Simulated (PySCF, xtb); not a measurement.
Ga2(mu-AsH2)2(H)4 (As2Ga2H8), SMILES [GaH2][AsH2].[GaH2][AsH2] (of the two monomers; the molecule is their bridged dimer), neutral, multiplicity 1.

Harmonic wavenumbers (cm⁻¹) from GFN2-xTB run with xtb at its own minimum, in rising order: 25, 44, 56, 59, 88, 105, 134, 245, 252, 308, 494, 499, 520, 552, 568, 577, 641, 677, 773, 784, 794, 895, 978, 979, 1435, 1470, 1813, 1817, 1853, 1856.

Q: What does PBE0-D3(BJ)/def2-SVP in PySCF give at its own minimum? (The exact figures need the calculation; the answer reports its results.)

A: 32, 49, 75, 83, 87, 205, 262, 278, 284, 411, 521, 528, 547, 591, 627, 657, 706, 730, 988, 988, 1279, 1285, 1317, 1524, 1998, 2000, 2208, 2208, 2225, 2226. Paired by order, the mean absolute difference is 188 cm⁻¹ and the zero-point energies are 30.4 and 38.5 kcal/mol.
